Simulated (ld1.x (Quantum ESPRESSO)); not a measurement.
# Plane-wave convergence, TM semilocal potential for Pm

* Element: promethium (Pm)
* Generator: ld1.x (Quantum ESPRESSO) 7.5
* Type: norm-conserving Troullier–Martins (semilocal form)
* Functional: PBEsol
* Relativity: scalar-relativistic
* Frozen core: [Kr]
* Valence charge: 25
* Reference configuration: 4d10 4f5 5s2 5p6 5d0 6s0.5 6p0 (charge +1.5)
* Partial waves: 5s (bound): rc 1.90 bohr; 5p (bound): rc 2.65 bohr; 4d (bound): rc 1.10 bohr; 4f (bound): rc 1.20 bohr
* Local potential: the f channel
* Core correction: none

Occupied shells without a wave of their own: 6s. They enter only through the test configuration that unscreens the potential.

The pseudo-atom Hamiltonian at the reference potential is diagonalised in spherical Bessel functions j_l(qr) that vanish at 20 bohr, with q² up to the cutoff. All-electron valence levels (Ry): 5s -3.7791, 6s -0.7954, 5p -2.3639, 6p -0.5444, 4d -9.7052, 5d -0.7584, 4f -0.8521.

Task: How do the lowest levels (Ry) of each channel move with the cutoff, and are there ghosts?

Result:

```json
{"cutoff (Ry)": "8", "s #1": "-3.5731", "s #2": "-0.7939", "p #1": "-2.3289", "p #2": "-0.5425", "d #1": "-1.1344", "d #2": "-0.3126", "d #3": "-0.1388", "f #1": "-0.2349", "Σ f·Δε (mRy)": "89441.8"}
{"cutoff (Ry)": "18", "s #1": "-3.7622", "s #2": "-0.8178", "p #1": "-2.3635", "p #2": "-0.5572", "d #1": "-2.6438", "d #2": "-0.4050", "d #3": "-0.1774", "f #1": "-0.2356", "Σ f·Δε (mRy)": "73747.1"}
{"cutoff (Ry)": "35", "s #1": "-3.7729", "s #2": "-0.8209", "p #1": "-2.3639", "p #2": "-0.5573", "d #1": "-5.1266", "d #2": "-0.5094", "d #3": "-0.2135", "f #1": "-0.2361", "Σ f·Δε (mRy)": "48891.2"}
{"cutoff (Ry)": "55", "s #1": "-3.7786", "s #2": "-0.8219", "p #1": "-2.3639", "p #2": "-0.5573", "d #1": "-7.5598", "d #2": "-0.6195", "d #3": "-0.2429", "f #1": "-0.2366", "Σ f·Δε (mRy)": "24544.7"}
{"cutoff (Ry)": "90", "s #1": "-3.7791", "s #2": "-0.8219", "p #1": "-2.3639", "p #2": "-0.5573", "d #1": "-9.2931", "d #2": "-0.7188", "d #3": "-0.2635", "f #1": "-0.2407", "Σ f·Δε (mRy)": "7189.6"}
{"cutoff (Ry)": "140", "s #1": "-3.7791", "s #2": "-0.8219", "p #1": "-2.3639", "p #2": "-0.5573", "d #1": "-9.6910", "d #2": "-0.7506", "d #3": "-0.2693", "f #1": "-0.6696", "Σ f·Δε (mRy)": "1066.3"}
{"cutoff (Ry)": "230", "s #1": "-3.7791", "s #2": "-0.8219", "p #1": "-2.3639", "p #2": "-0.5573", "d #1": "-9.7053", "d #2": "-0.7526", "d #3": "-0.2697", "f #1": "-0.8525", "Σ f·Δε (mRy)": "9.0"}
{"cutoff (Ry)": "400", "s #1": "-3.7791", "s #2": "-0.8219", "p #1": "-2.3639", "p #2": "-0.5573", "d #1": "-9.7058", "d #2": "-0.7526", "d #3": "-0.2697", "f #1": "-0.8534", "Σ f·Δε (mRy)": "0.0"}
```

Result: no extra level below or beside the all-electron valence levels (s, p, d, f tested); the semilocal form is local in each channel, so this says nothing of the separable form that plane-wave codes build from it; 10 mRy is reached at 230 Ry and 1 mRy at over 300 Ry.

The potential misses its own reference levels by up to 0.4 eV. Its largest configuration-test error is +809 meV.

The calculation behind this took 5.1 s on one thread (processor not recorded).
